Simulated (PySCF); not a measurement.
Species: C5H9NS.
Structure used (PBE0-D3(BJ)/def2-SVP), in Å, numbered top down from 1:
```
atom  x, y, z in Å
C1    -1.9217    0.6044   -0.0647
C2    -1.8384   -0.8998   -0.2387
S3    -0.2694   -1.5398   -0.8936
C4     0.8795   -1.1430    0.4519
C5     1.6607    0.1536    0.2174
C6     2.5739    0.4488    1.3163
N7     3.2799    0.6570    2.2094
H8    -2.9366    0.9000    0.2450
H9    -1.6814    1.1249   -1.0038
H10   -1.2308    0.9632    0.7136
H11   -2.5790   -1.2474   -0.9765
H12   -2.0636   -1.4262    0.7035
H13    0.3216   -1.0997    1.4000
H14    1.5791   -1.9880    0.5334
H15    0.9736    1.0041    0.0923
H16    2.2394    0.0801   -0.7168
```

Linear response at CAM-B3LYP/def2-SVPD (PySCF, frozen core in the response, non-relativistic).

Static isotropic polarisability: 85.85 au (12.72 Å³), principal values 70.9, 79.9, 106.8 au.

Q: What is the polarisability at 1064 nm and at the sodium D line?

A: 86.53 au at 1064 nm (+0.8 %), 88.15 au at 589.3 nm (+2.7 %). The rise at 589.3 nm is 3.35 times that at 1064 nm; a pure ω² law gives 3.26. The lowest singlet lies at 222 nm, shorter than both wavelengths.

Q: What is the isotropic C6 coefficient between two such molecules, C6 = (3/π)∫α(iω)² dω?

A: 3030 au (Eh·bohr⁶) by a ten-point quadrature over imaginary frequencies, which is 1810 eV·Å⁶ or 175 J·nm⁶/mol.

Q: Which effective excitation energy ω̄ makes London's formula C6 = (3/4)α²ω̄ exact here?

A: ω̄ = 4·C6/(3α²) = 0.548 Eh = 14.9 eV. A one-pole form α(ω) = α/(1 − ω²/ω̄²) fitted to the 1064 nm value gives 13.1 eV.

Q: What molar refraction at the D line follows from R = (4π/3)·N_A·α′, with α′ the polarisability volume?

A: α′ = 13.06 Å³ gives R = 32.95 cm³/mol, for isolated, non-vibrating species.

Q: How many electrons N does the Slater–Kirkwood formula C6 = (3/4)·√N·α^(3/2) need to give this C6?

A: N = (4·C6/3)²/α³ = 25.8; the species has 62 electrons in all.

Q: The lowest 6 singlets have (eV, f): 5.58, 0.000; 6.37, 0.036; 6.58, 0.007; 6.98, 0.028; 7.25, 0.006; 7.43, 0.027. What share of the static polarisability do they carry in the sum over states α = Σ f/ω²?

A: 1.65 au, 1.9 % of α; the largest term, 0.66 au, is that of the state at 6.37 eV. Their oscillator strengths add up to 0.10. Higher states carry the rest.

Q: How anisotropic is the static polarisability, by Δα² = ½[(α1 − α2)² + (α2 − α3)² + (α3 − α1)²]?

A: Δα = 32.4 au, or 0.38 of the isotropic value.

Q: What n − 1 at the D line would an ideal gas of it have at 273.15 K and 1 atm (2.6868 × 10¹⁹ cm⁻³), by n − 1 = 2π·N·α′?

A: 22.05 × 10⁻⁴, a formal value whether or not that pressure can be reached.

One conformer stands for the species.

Cost: the TDDFT CAM-B3LYP/def2-SVPD run behind this (16 atoms in its input) needed 45 s on one thread of Arm Neoverse V1, with a peak memory of 1 GiB. The host was shared with other jobs, which can slow a run.
